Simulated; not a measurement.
Computed with an electronic-structure code on PBE0-D4/def2-TZVP structures; ΔE is electronic, products minus reactants. CCSD(T)/CBS is the MP2 limit (def2-TZVPP, def2-QZVPP) plus CCSD(T) − MP2 in def2-TZVPP, frozen cores. DFT in def2-TZVPP. One conformer a species, not always the lowest.

`BN(C)CN` + `NC(=O)S` → `BNC(=O)S` + `CNCN`  (ligand exchange at a B–N bond)

Question: Is it downhill or uphill in electronic energy at CCSD(T)/CBS, and by how much? (Best estimate.)

Answer: the program gave: Uphill: ΔE = +7.2 kcal/mol.

Question: What do these levels give: PBE-D4, PBE0-D4, ωB97M-V, CCSD(T)/def2-TZVPP, SCS-MP2/def2-QZVPP, CCSD/CBS(def2)? (Estimate.)

Answer: The calculation gave: PBE-D4 8.3, PBE0-D4 7.9, ωB97M-V 7.5, CCSD(T)/def2-TZVPP 6.9, SCS-MP2/def2-QZVPP 6.8, CCSD/CBS(def2) 6.8 kcal/mol.

Largest T1 diagnostic among the species: 0.016.

In def2-TZVPP, CCSD(T) changes the Hartree–Fock value by +3.0 kcal/mol (the triples alone add +0.4 kcal/mol) and MP2 changes it by +3.5 kcal/mol.

Wall times of runs on species here: PBE0-D4/def2-TZVP vibrational analysis (3 runs), 62 s to 2.9 min each. They ran on 2 threads of various Arm Neoverse and Intel Xeon processors. Shared hosts; development build.
